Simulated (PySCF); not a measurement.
Series B-XY, Y = H, computed as singlets and as triplets. Gas-phase values, no solvent. One relaxed conformer stands for each flexible species; it need not be the lowest. Strings in code marks are SMILES.

All the species below are singly charged anions. A positive orbital energy means that the functional does not bind the electron in that orbital: it is held in by the finite basis, so the value belongs to def2-TZVPD and would fall with more diffuse functions.

The energy of the highest occupied spin orbital from two functionals at the same geometries (PBE0-D3(BJ)/def2-TZVPD), both in PySCF: PBE-D3(BJ)/def2-TZVPD and PBE0-D3(BJ)/def2-TZVPD. 

| species | PBE0-D3(BJ)/def2-TZVPD (eV) |
|---|---|
| X = H, multiplicity 3 (`[BH2-]` (near-degenerate triplet)) | 1.92 |
| X = fluoro, multiplicity 3 (`[BH-]F` (excited triplet)) | 2.45 |
| X = chloro, multiplicity 3 (`Cl[BH-]` (excited triplet)) | 1.73 |
| X = amino, multiplicity 3 (`[BH-]N` (excited triplet)) | 2.06 |
| X = silyl, multiplicity 3 (`[SiH3][BH-]` (lower triplet)) | 0.69 |
| X = boryl, multiplicity 3 (`[BH-]B` (excited triplet)) | 0.93 |
| X = ethynyl, multiplicity 3 (`[BH-]C#C` (near-degenerate triplet)) | 0.89 |
| X = mercapto, multiplicity 3 (`[BH-]S` (excited triplet)) | 1.13 |
| X = vinyl, multiplicity 3 (`C=C[BH-]` (lower triplet)) | 1.18 |
| X = isocyano, multiplicity 3 (`[C-]#[N+][BH-]` (excited triplet)) | 1.04 |

**Question.** What does PBE-D3(BJ)/def2-TZVPD give for each?

**Answer.** 
- X = H, multiplicity 3 (`[BH2-]` (near-degenerate triplet)): 2.80
- X = fluoro, multiplicity 3 (`[BH-]F` (excited triplet)): 3.33
- X = chloro, multiplicity 3 (`Cl[BH-]` (excited triplet)): 2.68
- X = amino, multiplicity 3 (`[BH-]N` (excited triplet)): 2.84
- X = silyl, multiplicity 3 (`[SiH3][BH-]` (lower triplet)): 1.60
- X = boryl, multiplicity 3 (`[BH-]B` (excited triplet)): 1.88
- X = ethynyl, multiplicity 3 (`[BH-]C#C` (near-degenerate triplet)): 1.80
- X = mercapto, multiplicity 3 (`[BH-]S` (excited triplet)): 1.99
- X = vinyl, multiplicity 3 (`C=C[BH-]` (lower triplet)): 2.03
- X = isocyano, multiplicity 3 (`[C-]#[N+][BH-]` (excited triplet)): 1.88
Over these rows, drawn at random from the members with no instability found under either functional, PBE minus PBE0-D3(BJ): mean +0.88 eV, from +0.78 eV to +0.96 eV.
